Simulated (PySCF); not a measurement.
Isomers of C3H11FSi2.

All values: B3LYP/def2-SVPD (PySCF) at PBE0-D3(BJ)/def2-SVP geometries, gas phase, one conformer each. Core orbitals are frozen in the response; Δα² is half the sum of the squared differences of the principal polarisabilities.

Question: Rank by vertical ionisation energy (ΔSCF), highest first.
A. `[CH3:1][C@@H:2]([CH2:3][F:4])[SiH2:5][SiH3:6]` with C1–C2–C3–F4 66°, C1–C2–Si5–Si6 -67°
B. `[CH3:1][C@H:2]([F:3])[CH:4]([SiH3:5])[SiH3:6]` with C1–C2–C4–Si5 77°
C. `[F:1][CH2:2][C@@H:3]([SiH3:4])[CH2:5][SiH3:6]` with F1–C2–C3–Si4 172°, C2–C3–C5–Si6 58°

Answer: B (10.46 eV), C (9.92 eV), A (9.74 eV).

Question: Rank by mean static polarisability, lowest first.
A. `[CH3:1][C@@H:2]([CH2:3][F:4])[SiH2:5][SiH3:6]` with C1–C2–C3–F4 66°, C1–C2–Si5–Si6 -67°
B. `[CH3:1][C@H:2]([F:3])[CH:4]([SiH3:5])[SiH3:6]` with C1–C2–C4–Si5 77°
C. `[CH3:1][SiH2:2][C@H:3]([F:4])[CH2:5][SiH3:6]` with C1–Si2–C3–F4 57°, Si2–C3–C5–Si6 165°

Answer: B (13.84 Å³), C (14.10 Å³), A (14.49 Å³).

Question: Rank by dipole moment, lowest first.
A. `[CH3:1][C@H:2]([F:3])[CH:4]([SiH3:5])[SiH3:6]` with C1–C2–C4–Si5 77°
B. `[CH3:1][C@@H:2]([CH2:3][F:4])[SiH2:5][SiH3:6]` with C1–C2–C3–F4 66°, C1–C2–Si5–Si6 -67°
C. `[CH3:1][SiH2:2][C@H:3]([F:4])[CH2:5][SiH3:6]` with C1–Si2–C3–F4 57°, Si2–C3–C5–Si6 165°
D. `[CH3:1][SiH2:2][CH2:3][C@@H:4]([F:5])[SiH3:6]` with C1–Si2–C3–C4 -76°, Si2–C3–C4–F5 48°
E. `[CH3:1][C:2]([SiH3:3])([SiH3:4])[CH2:5][F:6]` with C1–C2–C5–F6 -179°

Answer: D (1.16 D), A (1.48 D), C (1.76 D), E (1.98 D), B (2.20 D).

All values together:

```tsv
SMILES	μ (D)	HOMO (eV)	LUMO (eV)	α (Å³)	Δα (Å³)	ΔSCF removal energy (eV)
CC[SiH2][C@@H](F)[SiH3]	1.27	-8.01	0.08	14.02	3.58	10.02
C[SiH2][C@H](F)C[SiH3]	1.76	-7.78	0.01	14.10	3.87	9.80
FC[SiH2]CC[SiH3]	1.62	-7.75	0.01	14.26	4.90	9.67
C[SiH2]C[C@@H](F)[SiH3]	1.16	-7.79	0.04	14.16	4.09	9.78
C[C@H](F)C([SiH3])[SiH3]	1.48	-8.49	-0.01	13.84	2.41	10.46
FC[C@@H]([SiH3])C[SiH3]	1.87	-7.94	-0.09	14.18	4.29	9.92
C[C@@H](CF)[SiH2][SiH3]	2.20	-7.74	-0.05	14.49	2.63	9.74
CC([SiH3])([SiH3])CF	1.98	-7.90	0.02	13.98	1.56	9.86
```

Conformers: `[CH3:1][CH2:2][SiH2:3][C@@H:4]([F:5])[SiH3:6]` with C1–C2–Si3–C4 172°, C2–Si3–C4–F5 -60°; `[CH3:1][SiH2:2][C@H:3]([F:4])[CH2:5][SiH3:6]` with C1–Si2–C3–F4 57°, Si2–C3–C5–Si6 165°; `[F:1][CH2:2][SiH2:3][CH2:4][CH2:5][SiH3:6]` with F1–C2–Si3–C4 -55°, C2–Si3–C4–C5 176°, Si3–C4–C5–Si6 -179°; `[CH3:1][SiH2:2][CH2:3][C@@H:4]([F:5])[SiH3:6]` with C1–Si2–C3–C4 -76°, Si2–C3–C4–F5 48°; `[CH3:1][C@H:2]([F:3])[CH:4]([SiH3:5])[SiH3:6]` with C1–C2–C4–Si5 77°; `[F:1][CH2:2][C@@H:3]([SiH3:4])[CH2:5][SiH3:6]` with F1–C2–C3–Si4 172°, C2–C3–C5–Si6 58°; `[CH3:1][C@@H:2]([CH2:3][F:4])[SiH2:5][SiH3:6]` with C1–C2–C3–F4 66°, C1–C2–Si5–Si6 -67°; `[CH3:1][C:2]([SiH3:3])([SiH3:4])[CH2:5][F:6]` with C1–C2–C5–F6 -179°.

Q: By how much does the ΔSCF value exceed −ε(HOMO) over the species that have both?

A: By 1.92 to 2.02 eV, 1.98 eV on average, over 8 species.

Time and hardware: 8 timed runs behind this (TDDFT B3LYP/def2-SVPD; inputs of 17 atoms) needed 1.7 to 4.9 min of wall time each (median 3.3 min), on one thread (processor not recorded).
